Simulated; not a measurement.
Values are calculated unless marked as measured or tabulated.
Question: Ds LXXXIV, configuration [Ar] 3d9. Code: a radial shooting solver on a logarithmic mesh with Libxc functionals. Model: scalar-relativistic Kohn-Sham, PBEsol, spin-polarised, spherical densities, finite nucleus; open shells are filled with parallel spins first (spin-orbit coupling, left out, can overturn this in heavy ions); Fermi nuclear charge, rms radius 6.05 fm (estimated from 0.836 A^(1/3) + 0.57 fm). Some entries of the table are withheld. Estimate them.

| orbital | occ. | eigenvalue (eV) | r(max) (bohr) |
|---|---|---|---|
| 1s up | 1 | -189446.5 | 0.005538 |
| 1s down | 1 | -189446.4 | 0.005538 |
| 2s up | 1 | -43328.30 | 0.03551 |
| 2s down | 1 | -43322.61 | 0.03551 |
| 2p up | 3 | -34522.58 | 0.03257 |
| 2p down | 3 | -34517.02 | 0.03257 |
| 3s up | 1 | -15878.81 | 0.1014 |
| 3s down | 1 | -15870.39 | 0.1014 |
| 3p up | 3 | -13465.76 | 0.1086 |
| 3p down | 3 | -13458.04 | 0.1086 |
| 3d up | 5 | -12039.92 | (1) |
| 3d down | 4 | -12030.48 | (2) |
| 4s up | 0 | -7989.409 | 0.2125 |
| 4s down | 0 | -7986.195 | 0.2126 |
| 4p up | 0 | -7072.912 | 0.2302 |
| 4p down | 0 | -7070.104 | 0.2303 |

Answer: 
(1) 3d up r(max) (bohr): 0.08917
(2) 3d down r(max) (bohr): 0.08920

The run behind this took 0.2 s on one thread (processor not recorded).
